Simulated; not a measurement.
Er4+, configuration [Xe] 4f10.

Method: scalar-relativistic Kohn-Sham, BLYP, spin-polarised, spherical densities, point nucleus; open shells are filled with parallel spins first (spin-orbit coupling, left out, can overturn this in heavy ions); computed with a radial shooting solver on a logarithmic mesh with Libxc functionals.

Energy parts (eV):
| part | energy |
|---|---|
| total | -356035.22 |
| kinetic | 386087.63 |
| electron-nucleus | -870372.74 |
| Hartree | 135779.43 |
| exchange-correlation | -7529.54 |

Orbitals (lengths in bohr, moments of r in powers of bohr; <r^-3> diverges for s and p1/2; r(90%) holds 90 % of the orbital's charge):
1s up: occ. 1; eigenvalue (eV) -57437.45; r(90%) 0.0369; <1/r> 77.58; <r> 0.02037
1s down: occ. 1; eigenvalue (eV) -57437.45; r(90%) 0.0369; <1/r> 77.58; <r> 0.02037
2s up: occ. 1; eigenvalue (eV) -9695.195; r(90%) 0.134; <1/r> 18.06; <r> 0.08646
2s down: occ. 1; eigenvalue (eV) -9695.145; r(90%) 0.134; <1/r> 18.06; <r> 0.08646
2p up: occ. 3; eigenvalue (eV) -8580.897; r(90%) 0.125; <1/r> 16.67; <r^-3> 14320; <r> 0.07672
2p down: occ. 3; eigenvalue (eV) -8580.861; r(90%) 0.125; <1/r> 16.67; <r^-3> 14320; <r> 0.07672
3s up: occ. 1; eigenvalue (eV) -2217.042; r(90%) 0.330; <1/r> 6.656; <r> 0.2254
3s down: occ. 1; eigenvalue (eV) -2215.174; r(90%) 0.330; <1/r> 6.660; <r> 0.2253
3p up: occ. 3; eigenvalue (eV) -1878.193; r(90%) 0.336; <1/r> 6.217; <r^-3> 3084; <r> 0.2246
3p down: occ. 3; eigenvalue (eV) -1876.329; r(90%) 0.336; <1/r> 6.221; <r^-3> 3088; <r> 0.2245
3d up: occ. 5; eigenvalue (eV) -1453.917; r(90%) 0.317; <1/r> 5.893; <r^-3> 409.1; <r> 0.2039
3d down: occ. 5; eigenvalue (eV) -1452.490; r(90%) 0.317; <1/r> 5.897; <r^-3> 409.7; <r> 0.2037
4s up: occ. 1; eigenvalue (eV) -483.2820; r(90%) 0.728; <1/r> 2.819; <r> 0.5070
4s down: occ. 1; eigenvalue (eV) -479.3379; r(90%) 0.728; <1/r> 2.817; <r> 0.5071
4p up: occ. 3; eigenvalue (eV) -371.5193; r(90%) 0.781; <1/r> 2.581; <r^-3> 702.2; <r> 0.5372
4p down: occ. 3; eigenvalue (eV) -367.6560; r(90%) 0.782; <1/r> 2.579; <r^-3> 700.7; <r> 0.5375
4d up: occ. 5; eigenvalue (eV) -221.8399; r(90%) 0.869; <1/r> 2.287; <r^-3> 78.76; <r> 0.5792
4d down: occ. 5; eigenvalue (eV) -218.0778; r(90%) 0.871; <1/r> 2.283; <r^-3> 78.46; <r> 0.5801
4f up: occ. 7; eigenvalue (eV) -57.4835; r(90%) 1.21; <1/r> 1.770; <r^-3> 12.03; <r> 0.7223
4f down: occ. 3; eigenvalue (eV) -54.0720; r(90%) 1.24; <1/r> 1.750; <r^-3> 11.79; <r> 0.7359
5s up: occ. 1; eigenvalue (eV) -99.8950; r(90%) 1.72; <1/r> 1.110; <r> 1.199
5s down: occ. 1; eigenvalue (eV) -98.2216; r(90%) 1.73; <1/r> 1.099; <r> 1.208
5p up: occ. 3; eigenvalue (eV) -71.8666; r(90%) 2.00; <1/r> 0.9493; <r^-3> 104.5; <r> 1.378
5p down: occ. 3; eigenvalue (eV) -70.6422; r(90%) 2.02; <1/r> 0.9380; <r^-3> 101.3; <r> 1.392
5d up: occ. 0; eigenvalue (eV) -38.4560; r(90%) 2.80; <1/r> 0.6795; <r^-3> 6.938; <r> 1.879
5d down: occ. 0; eigenvalue (eV) -37.8898; r(90%) 2.84; <1/r> 0.6687; <r^-3> 6.629; <r> 1.905
6s up: occ. 0; eigenvalue (eV) -34.1832; r(90%) 3.81; <1/r> 0.4728; <r> 2.717
6s down: occ. 0; eigenvalue (eV) -33.9197; r(90%) 3.84; <1/r> 0.4701; <r> 2.733

The highest occupied level is 4f down at -54.072 eV. The density falls to 0.001 e/bohr^3 at r = 2.99 bohr.

The run behind this needed 0.28 s of wall time on one thread (processor not recorded).
